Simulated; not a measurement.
# Relative stability

The two ends of one reaction step of C$_{2}$H$_{8}$AlN, closed shell (PBE0-D4/def2-TZVP).

A:

| atom | x (Å) | y (Å) | z (Å) |
| --- | --- | --- | --- |
| Al1 | 0.2129 | -0.0866 | 1.5777 |
| C2 | 1.7393 | 1.3841 | -1.0100 |
| N3 | -1.0182 | -0.8514 | 0.8645 |
| C4 | -2.0798 | -1.5054 | 0.2129 |
| H5 | 0.8459 | 0.7546 | -1.0283 |
| H6 | 1.3649 | 0.6118 | 2.3592 |
| H7 | 2.5858 | 0.8228 | -0.6131 |
| H8 | 1.5635 | 2.2672 | -0.3949 |
| H9 | 1.9665 | 1.6988 | -2.0285 |
| H10 | -2.7424 | -0.8019 | -0.3115 |
| H11 | -2.7123 | -2.0703 | 0.9126 |
| H12 | -1.7260 | -2.2238 | -0.5405 |

B:

```json
{"atom": "Al1", "x (Å)": "0.5859", "y (Å)": "0.3320", "z (Å)": "0.5426"}
{"atom": "C2", "x (Å)": "1.8842", "y (Å)": "1.4022", "z (Å)": "-0.4441"}
{"atom": "N3", "x (Å)": "-0.7337", "y (Å)": "-0.4699", "z (Å)": "-0.3259"}
{"atom": "C4", "x (Å)": "-1.7884", "y (Å)": "-1.2993", "z (Å)": "0.2151"}
{"atom": "H5", "x (Å)": "-0.8103", "y (Å)": "-0.3712", "z (Å)": "-1.3276"}
{"atom": "H6", "x (Å)": "0.6168", "y (Å)": "0.1138", "z (Å)": "2.1157"}
{"atom": "H7", "x (Å)": "2.8994", "y (Å)": "1.0171", "z (Å)": "-0.3038"}
{"atom": "H8", "x (Å)": "1.8930", "y (Å)": "2.4372", "z (Å)": "-0.0875"}
{"atom": "H9", "x (Å)": "1.6835", "y (Å)": "1.4236", "z (Å)": "-1.5184"}
{"atom": "H10", "x (Å)": "-2.7862", "y (Å)": "-0.8845", "z (Å)": "0.0269"}
{"atom": "H11", "x (Å)": "-1.6731", "y (Å)": "-1.3828", "z (Å)": "1.2987"}
{"atom": "H12", "x (Å)": "-1.7711", "y (Å)": "-2.3179", "z (Å)": "-0.1916"}
```

Program: an electronic-structure code. Basis: def2-TZVPP. Cores are frozen in the correlated methods. B3LYP uses VWN-RPA correlation.

(1) Which structure is lower at CCSD(T), and by how much? (An estimate is asked for; the value comes from the calculation.)

The T1 diagnostic stays at or below 0.018.

Results:

(1) The calculation gives: B, by 2.476 eV (electronic energy, against the other). By their contacts, A is a complex of CH₄AlN ([CH3][N][AlH]) + CH₄ and B is C₂H₈AlN ([CH3][NH][AlH][CH3]).

All methods give the same order:

| method | E(B) − E(A) (eV) |
| --- | --- |
| SPW92 | -2.502 |
| PBE-D4 | -2.334 |
| BLYP-D4 | -2.201 |
| r2SCAN-D4 | -2.491 |
| B97M-V | -2.522 |
| PBE0-D4 | -2.566 |
| B3LYP-D4 | -2.411 |
| r2SCAN0-D4 | -2.647 |
| BHLYP-D4 | -2.653 |
| CAM-B3LYP-D4 | -2.556 |
| wB97X-V | -2.642 |
| wB97M-V | -2.574 |
| B2PLYP | -2.390 |
| PBE-QIDH | -2.614 |
| RPA on PBE | -2.411 |
| HF | -2.787 |
| MP2 | -2.407 |
| CCSD | -2.569 |
| CCSD(T) | -2.476 |

Labels in which every atom is bracketed show which atoms are joined, not bond orders.

For scale, one of the runs: CCSD(T)/def2-TZVPP, 247 basis functions (an equivalent command: `dft run in.yaml --threads 4`). The run took 71 s on 4 CPU threads (shared host), with 5 GiB of host memory at its peak.
